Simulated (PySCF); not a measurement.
Electron correlation in F⁻ (fluorine, charge -1)

[Ne], closed-shell 1S. Calculation: PySCF 2.14, in aug-cc-pVTZ with one added diffuse shell each of s, p, d, f type (6s5p4d3f, 62 functions); no relativity, point nucleus. Frozen: 1s2; 8 electrons correlated.

```
  level  correlation energy (mhartree)
   CCSD                        -289.08
    (T)                         -10.46
CCSD(T)                        -299.54
```

Diagnostics: T1 = 0.023, D1 = 0.0367, largest double amplitude 0.035.

Cost of the coupled-cluster step: of the order of 1.3 core-seconds, for 8 correlated electrons.
